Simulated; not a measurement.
Relative stability

Two relaxed structures of CH5BOSi, closed shell (PBE0-D4/def2-TZVP; forces vanish, vibrations not checked).

A:

```json
{"atom": "C1", "x (Å)": "-0.5368", "y (Å)": "0.9275", "z (Å)": "-1.2343"}
{"atom": "B2", "x (Å)": "0.0571", "y (Å)": "0.0583", "z (Å)": "-0.1029"}
{"atom": "O3", "x (Å)": "1.3018", "y (Å)": "-0.3595", "z (Å)": "0.1921"}
{"atom": "Si4", "x (Å)": "0.2859", "y (Å)": "-1.0288", "z (Å)": "1.4485"}
{"atom": "H5", "x (Å)": "0.2264", "y (Å)": "1.2621", "z (Å)": "-1.9411"}
{"atom": "H6", "x (Å)": "-1.0387", "y (Å)": "1.8032", "z (Å)": "-0.8118"}
{"atom": "H7", "x (Å)": "-1.3050", "y (Å)": "0.3687", "z (Å)": "-1.7769"}
{"atom": "H8", "x (Å)": "0.3297", "y (Å)": "-2.5118", "z (Å)": "1.4412"}
{"atom": "H9", "x (Å)": "0.6796", "y (Å)": "-0.5197", "z (Å)": "2.7853"}
```

B:

C1  (0.440, -0.846, -0.173)
B2  (0.805, -1.042, -1.458)
O3  (-0.655, 2.092, -0.394)
Si4  (0.139, -0.792, 1.479)
H5  (-1.516, 2.028, -0.813)
H6  (-0.242, 1.228, -0.549)
H7  (1.106, -1.184, -2.584)
H8  (0.584, -1.844, 2.424)
H9  (-0.603, 0.288, 2.161)
(Å)

Computed with an electronic-structure code (basis: def2-TZVPP); correlated methods freeze the cores. B3LYP uses VWN-RPA correlation.

**Question.** Which structure is lower at CCSD(T), and by how much? (To be estimated.)

**Answer.** Computed: A, by 358.3 kJ/mol (electronic energy, against the other). By their contacts, A is CH₅BOSi ([CH3][B]1[O][SiH2]1) and B is a complex of CH₃BSi ([BH][C][SiH2]) + H₂O.

All methods give the same order:

```
   method  E(B) − E(A) (kJ/mol)
   PBE-D4                 360.5
r2SCAN-D4                 372.3
  PBE0-D4                 375.8
 B3LYP-D4                 347.9
  wB97M-V                 367.8
       HF                 362.6
      MP2                 355.0
     CCSD                 365.2
  CCSD(T)                 358.3
```

T1 diagnostic: at most 0.016.

Labels in which every atom is bracketed show which atoms are joined, not bond orders.

For scale, one of the runs: CCSD(T)/def2-TZVPP, 205 basis functions, launched by `dft run in.yaml --threads 2 --pin off --events-out ev --progress --plain --max-ram 4352MiB`. The run took 70 s on 2 CPU threads of an Arm Neoverse V1 (shared host), with 2.6 GiB of host memory at its peak.
